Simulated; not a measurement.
Reaction (ligand exchange at a B–C bond): `C=CCB(Cl)Cl` + `OCC(F)(F)F` → `FC(F)(F)COB(Cl)Cl` + `C=CC`

Program: an electronic-structure code. Geometries: PBE0-D4/def2-TZVP. ΔE: electronic, gas phase. CCSD(T)/CBS adds triple-zeta CCSD(T) − MP2 to the extrapolated MP2 energy (def2 sets, frozen cores). DFT in def2-TZVPP. Each species was taken in one conformer, which may not be the lowest.

(1) Is it downhill or uphill in electronic energy at CCSD(T)/CBS, and by how much? (Estimate.)

(2) What do these levels give: PBE0-D4, r2SCAN0-D4, ωB97M-V, revPBE, PBE0, LC-ωPBE, RPA@PBE/def2-TZVPP, CCSD(T)/def2-SVP, HF/def2-TZVPP, SCS-MP2/def2-TZVPP, SCS-MP2/def2-QZVPP, CCSD/CBS(def2)? (Estimate.)

Largest T1 diagnostic among the species: 0.012.

Results:

(1) Computed: Downhill: ΔE = -113.9 kJ/mol.

(2) The program gave: PBE0-D4 -112.5, r2SCAN0-D4 -117.4, ωB97M-V -117.2, revPBE -109.5, PBE0 -112.9, LC-ωPBE -115.2, RPA@PBE/def2-TZVPP -115.4, CCSD(T)/def2-SVP -130.3, HF/def2-TZVPP -126.1, SCS-MP2/def2-TZVPP -116.5, SCS-MP2/def2-QZVPP -115.6, CCSD/CBS(def2) -114.9 kJ/mol.

Leaving LDA and LC-ωPBE aside and taking each functional with its dispersion term where it has one, the values, not all of them listed here, spread over 13.7 kJ/mol, from CAM-B3LYP-D4 to revPBE-D4. LDA lies −6.0 kJ/mol from PBE without D4. In def2-TZVPP, CCSD(T) changes the Hartree–Fock value by +10.0 kJ/mol (the triples alone add +1.0 kJ/mol) and MP2 changes it by +11.9 kJ/mol. From BLYP to BHLYP (50 % exact exchange), in def2-TZVPP and without D4, ΔE moves by −3.6 kJ/mol.

Wall-clock times of runs on species here (9 to 11 atoms): revPBE-D4/def2-TZVPP single point (4 runs), 0.6 to 13 s each on 2 to 4 threads, plus one NVIDIA H100 GPU for one of the runs; PBE0-D4/def2-TZVP vibrational analysis (4 runs), 38 s to 3.2 min each on 2 to 4 threads, plus one NVIDIA H100 GPU for one of the runs. They ran on various AMD EPYC and Arm Neoverse processors (where recorded). Some hosts and some GPUs were shared with other jobs. The program was a development build.
